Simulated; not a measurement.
Reactions of CH6S2Sn, SMILES `CS[S][SnH3]`.

Gas-phase electronic energies from the program, PBE0-D4/def2-TZVP geometries. CCSD(T)/CBS adds triple-zeta CCSD(T) − MP2 to the extrapolated MP2 energy (def2 sets, frozen cores). This one scheme is used for every species. DFT in def2-TZVPP. def2 core potentials past Kr. For Se, Sn outer-core shells are correlated without core-valence functions, which leaves a few kJ/mol of doubt a bond. Scalar relativity is left out up to krypton. One conformer a species, not always the lowest.

```tsv
reaction	PBE0-D4 (eV)	B2PLYP (eV)	ωB97X-V (eV)	MP2/CBS(def2) (eV)	CCSD(T)/CBS(def2) (eV)
`CS[S][SnH3]` + H–F → `[F][SnH3]` + `CSS`	0.14	-0.01	-0.03	0.24	0.15
`CS[S][SnH3]` + `CC[SeH]` → `[SeH][SnH3]` + `CCSSC`	-0.31	-0.28	-0.30	-0.28	-0.28
`CS[S][SnH3]` + CH₃OH → `C[O][SnH3]` + `CSS`	0.58	0.46	0.45	0.57	0.52
`CS[S][SnH3]` + `OCS` → `SC[O][SnH3]` + `CSS`	0.32	0.24	0.23	0.31	0.27
`CS[S][SnH3]` + `CCCl` → `C[CH](Cl)[SnH3]` + `CSS`	0.99	0.97	0.95	0.97	0.95
`CS[S][SnH3]` + `N[SiH3]` → `[SiH3][NH][SnH3]` + `CSS`	0.67	0.59	0.57	0.65	0.60
`CS[S][SnH3]` + `C[SiH2]N` → `C[SiH2][NH][SnH3]` + `CSS`	0.65	0.60	0.56	0.62	0.58
```

Largest T1 diagnostic: 0.014, for `[F][SnH3]`.

Wall-clock times of runs on species here (2 to 13 atoms): PBE0-D4/def2-TZVPP single point (17 runs), 0.15 to 4.9 s each; PBE0-D4/def2-TZVP vibrational analysis (14 runs), 1.2 s to 3.2 min each. They ran on 2 to 4 threads of various Arm Neoverse and Intel Xeon processors (where recorded). Some hosts were shared, and the program was a development build.
